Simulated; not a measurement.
Cf+, configuration [Rn] 5f10 7s1.

Method: Dirac Kohn-Sham, PW91, spin-unpolarised, spherical densities, point nucleus; open shells fill j = l - 1/2 first; computed with a radial shooting solver on a logarithmic mesh with Libxc functionals.

Energy parts (hartree):
part                       energy
total                 -33111.5595
kinetic                42299.2968
electron-nucleus      -87079.2880
Hartree                12210.7026
exchange-correlation    -542.2709

Orbitals (lengths in bohr, moments of r in powers of bohr):
| orbital | occ. | eigenvalue (hartree) | <1/r> | <r^2> | <r> | <r^4> |
|---|---|---|---|---|---|---|
| 1s1/2 | 2 | -4978.391 | 139.0 | 0.0002170 | 0.01237 | 1.380e-07 |
| 2s1/2 | 2 | -952.8843 | 35.63 | 0.003165 | 0.05106 | 0.00001811 |
| 2p1/2 | 2 | -920.2060 | 35.45 | 0.002150 | 0.04098 | 0.00001017 |
| 2p3/2 | 4 | -726.3709 | 24.53 | 0.003309 | 0.05208 | 0.00002157 |
| 3s1/2 | 2 | -245.4176 | 12.84 | 0.02055 | 0.1334 | 0.0006438 |
| 3p1/2 | 2 | -230.6506 | 12.71 | 0.01835 | 0.1249 | 0.0005403 |
| 3p3/2 | 4 | -185.2416 | 9.808 | 0.02440 | 0.1448 | 0.0009325 |
| 3d3/2 | 4 | -162.6341 | 9.713 | 0.01816 | 0.1244 | 0.0005801 |
| 3d5/2 | 6 | -153.7913 | 9.171 | 0.01974 | 0.1301 | 0.0006749 |
| 4s1/2 | 2 | -64.91013 | 5.502 | 0.09405 | 0.2884 | 0.01266 |
| 4p1/2 | 2 | -58.15173 | 5.380 | 0.09314 | 0.2858 | 0.01271 |
| 4p3/2 | 4 | -45.93862 | 4.387 | 0.1192 | 0.3240 | 0.02065 |
| 4d3/2 | 4 | -35.42888 | 4.213 | 0.1167 | 0.3183 | 0.02087 |
| 4d5/2 | 6 | -33.24109 | 4.022 | 0.1247 | 0.3293 | 0.02374 |
| 4f5/2 | 6 | -19.39445 | 3.778 | 0.1142 | 0.3132 | 0.02275 |
| 4f7/2 | 8 | -18.79493 | 3.706 | 0.1179 | 0.3185 | 0.02419 |
| 5s1/2 | 2 | -14.94485 | 2.485 | 0.3887 | 0.5894 | 0.2112 |
| 5p1/2 | 2 | -12.20355 | 2.368 | 0.4166 | 0.6089 | 0.2467 |
| 5p3/2 | 4 | -9.10030 | 1.990 | 0.5342 | 0.6897 | 0.4067 |
| 5d3/2 | 4 | -5.13174 | 1.770 | 0.6534 | 0.7583 | 0.6426 |
| 5d5/2 | 6 | -4.67177 | 1.694 | 0.7026 | 0.7863 | 0.7453 |
| 6s1/2 | 2 | -2.29904 | 1.031 | 1.906 | 1.305 | 5.265 |
| 6p1/2 | 2 | -1.49784 | 0.9092 | 2.406 | 1.461 | 8.734 |
| 6p3/2 | 4 | -1.02347 | 0.7421 | 3.414 | 1.738 | 17.95 |
| 5f5/2 | 6 | -0.41560 | 1.151 | 1.733 | 1.177 | 7.256 |
| 5f7/2 | 4 | -0.35645 | 1.110 | 1.903 | 1.227 | 9.229 |
| 7s1/2 | 1 | -0.34485 | 0.3502 | 14.43 | 3.581 | 315.5 |

The highest occupied level is 7s1/2 at -9.384 eV. The density falls to 0.001 e/bohr^3 at r = 4.42 bohr. For comparison, the ionisation energy in NIST's Atomic Spectra Database is 12.0 eV (semi-empirical). In exact Kohn-Sham theory the highest level is minus the ionisation energy, but local and semilocal functionals leave it too shallow, through self-interaction and a potential that decays too fast; potentials with the right tail come closer. Summed over all electrons, <r^2> = 69.39 bohr^2, which gives a Langevin (diamagnetic) susceptibility term of -55 x 10^-6 cm^3/mol.

Beside tabulated values, note that spin-unpolarised runs miss the spin-polarisation part of the exchange energy of open shells.

Timing: the calculation behind this took 0.23 s of wall time on one thread (processor not recorded).
